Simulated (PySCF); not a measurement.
Intended: CH6BOP (SMILES CB(O)P), singlet, geometry from GFN2-xTB, CASSCF(6,4)/STO-3G in PySCF.

PySCF was given this input:
```python
from pyscf import gto, scf, mcscf
import numpy

mol = gto.Mole()
mol.atom = '''
    B     0.232197   -0.318789    0.270392
    C     1.635233   -0.798071   -0.300891
    H     2.247914   -1.307911    0.442069
    H     2.210613    0.037888   -0.693962
    H     1.492926   -1.489272   -1.131048
    O    -0.292859   -0.751059    1.418594
    H     0.205043   -1.379980    1.944975
    P    -0.803686    1.036235   -0.611966
    H    -2.037076    0.458196   -0.384516
    H    -0.693649    0.528395   -1.893399
'''
mol.basis = 'sto-3g'
mol.charge = 0
mol.spin = 0
mol.verbose = 4
mol.build()

mf = scf.RHF(mol)
mf.kernel()
mc = mcscf.CASSCF(mf, 4, 6)
mc.fix_spin_(ss=0.0)
mc.max_cycle_macro = 1
mc.kernel()
occ = numpy.linalg.eigvalsh(mc.fcisolver.make_rdm1(mc.ci, mc.ncas, mc.nelecas))[::-1]
ss = mc.fcisolver.spin_square(mc.ci, mc.ncas, mc.nelecas)[0]
print('natural occupations', occ.round(4), ' <S^2>', round(ss, 4))
```

It wrote (shortened):

```
******** <class 'pyscf.mcscf.mc1step.CASSCF'> ********
CAS (3e+3e, 4o), ncore = 17, nvir = 9
max_cycle_macro = 1
max_cycle_micro = 4
conv_tol = 1e-07
conv_tol_grad = None
orbital rotation max_stepsize = 0.02
orbital rotation threshold for CI restart = 0.01
augmented hessian ah_max_cycle = 30
augmented hessian ah_conv_tol = 1e-12
augmented hessian ah_linear dependence = 1e-14
augmented hessian ah_level shift = 1e-08
augmented hessian ah_start_tol = 2.5
augmented hessian ah_start_cycle = 3
augmented hessian ah_grad_trust_region = 3
kf_trust_region = 3
kf_interval = 4
ci_response_space = 4
ci_grad_trust_region = 3
with_dep4 0
natorb = False
canonicalization = True
sorting_mo_energy = False
ao2mo_level = 2
internal_rotation = False
******** <class 'pyscf.fci.addons.SpinPenaltyFCISolver'> ********
max. cycles = 50
conv_tol = 1e-08
davidson only = True
linear dependence = 1e-12
level shift = 0.001
max iter space = 12
nroots = 1
pspace_size = 400
spin = None
CASCI E = -476.091641232998  S^2 = 0.0000000
Set conv_tol_grad to 0.000316228
macro iter   1 (  7 JK    2 micro), CASSCF E = -476.092278773853  dE = -6.37540854e-04  S^2 = 0.0000000
               |grad[o]|=0.00376  |grad[c]|=0.00402  |ddm|=0.0108  |maxRot[o]|=0.0699
1-step CASSCF not converged,   1 macro (  7 JK   2 micro) steps
CASSCF canonicalization
Density matrix diagonal elements [1.99766759 1.99939339 1.99893895 0.00400007]
CASSCF energy = -476.092278773853
CASCI E = -476.092278773853  E(CI) = -6.60936436963050  S^2 = 0.0000000
natural occupations [1.9998 1.9992 1.997  0.004 ]  <S^2> 0.0
```

Q: Diagnose this run.

A: max_cycle_macro is too small. The run doesn't converge: `1-step CASSCF not converged,   1 macro (  7 JK   2 micro) steps`. Mend: leave the default.
```diff
 mc.fix_spin_(ss=0.0)
-mc.max_cycle_macro = 1
 mc.kernel()
```
The mended run converges to -476.10134 Eh.
